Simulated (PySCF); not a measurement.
Species: C₅H₉S₂ (doublet state).
Geometry (GFN2-xTB, Å), atoms numbered from 1 in this order:
```
atom  x, y, z in Å
C1    -1.4826   -1.7534   -0.0321
C2    -0.4035   -0.7369   -0.1388
C3    -0.7603    0.6705   -0.4929
C4     0.0936    1.7224    0.2128
S5     1.8283    1.6618   -0.3398
C6     2.1999    0.0212    0.3054
S7     1.1929   -1.3221   -0.4402
H8    -2.2173   -1.4437    0.7135
H9    -2.0170   -1.8824   -0.9793
H10   -1.0693   -2.7165    0.2569
H11   -1.8066    0.8379   -0.2221
H12   -0.6653    0.8319   -1.5762
H13   -0.2530    2.7266   -0.0263
H14    0.0826    1.5826    1.2951
H15    2.0331    0.0120    1.3814
H16    3.2369   -0.2028    0.0713
```

The hyperfine couplings belong to this conformer and change with its torsions.

As a line formula: `C[C]1CCSCS1` [radical].

Level of theory: UKS B3LYP, pcH-1 on C H S, non-relativistic, mean-field spin-orbit, GIAO in PySCF. Geometry: GFN2-xTB, one conformer, isolated molecule. A GFN2-xTB geometry isn't a minimum of the functional, and hyperfine couplings can be far from their values at a DFT geometry. No stability test was run, so a lower SCF solution isn't excluded.

(1) Match the computed a_iso(13C) values +120.5, +38.7, -29.3, +21.8, -14.3 MHz with the sites C1; C2; C3; C4; C6.

(2) The isotropic 33S couplings are +5.5, +3.3 MHz. Assign them to S5; S7.

(3) Match the computed a_iso(1H) values +62.2, +45.6, +2.8, -1.5 MHz (means over equivalent nuclei) with the sites H8/H9/H10; H11/H12; H13/H14; H15/H16.

Results:

(1) 
| site | a_iso (MHz) | ρ(0) (bohr⁻³) | position | distance from C2 (Å) | spin population | largest \|T\| (MHz) |
| --- | --- | --- | --- | --- | --- | --- |
| C1 | -29.3 | -0.0261 | 1 bond from C2 | 1.49 | -0.07 | 1.9 |
| C2 | +120.5 | +0.1070 | largest spin population | 0.00 | +0.83 | 142.8 |
| C3 | -14.3 | -0.0127 | 1 bond from C2 | 1.49 | -0.06 | 3.7 |
| C4 | +38.7 | +0.0344 | 2 bonds from C2 | 2.53 | +0.02 | 4.5 |
| C6 | +21.8 | +0.0194 | 2 bonds from C2 | 2.75 | +0.02 | 6.4 |

(2) 
| site | a_iso (MHz) | ρ(0) (bohr⁻³) | position | distance from C2 (Å) | spin population | largest \|T\| (MHz) |
| --- | --- | --- | --- | --- | --- | --- |
| S5 | +5.5 | +0.0161 | 3 bonds from C2 | 3.28 | 0.00 | 0.6 |
| S7 | +3.3 | +0.0102 | 1 bond from C2 | 1.73 | +0.11 | 29.9 |

(3) 
```
     site  a_iso (MHz)  ρ(0) (bohr⁻³)            position  distance from C2 (Å)  bound to  spin population there  largest |T| (MHz)
H8/H9/H10        +62.2        +0.0139  β, 2 bonds from C2                  2.13        C1                  -0.07                7.9
  H11/H12        +45.6        +0.0102  β, 2 bonds from C2                  2.13        C3                  -0.06                8.0
  H13/H14         -1.5        -0.0003  γ, 3 bonds from C2                  3.12        C4                  +0.02                5.0
  H15/H16         +2.8        +0.0006  γ, 3 bonds from C2                  3.33        C6                  +0.02                4.7
```

ρ(0) is the spin density at the nucleus and T the dipolar tensor; a_iso includes a spin–orbit part; entries for several nuclei are means. The largest Mulliken spin populations are on C2 (+0.83), S7 (+0.11) and C1 (-0.07). No atom but C2 exceeds +0.15. The angles at C2 add up to 356.0°, so it is nearly planar.

Means are taken over nuclei equivalent by connectivity, which assumes that they swap fast. The three 1H nuclei of mean +62.2 MHz run from 5.9 to 108.3 MHz in the frozen geometry. The 1H value of +45.6 MHz is a mean of couplings from 3.1 to 88.1 MHz in this one geometry, not an average over conformers. The 1H value of +2.8 MHz is a mean of couplings from -1.2 to 6.7 MHz in this one geometry, not an average over conformers.

Timing: the PySCF run behind this (16 atoms in its input) took 1.9 min on one thread of Arm Neoverse V1, with a peak memory of 0.97 GiB. The host was shared, so the time is rough.
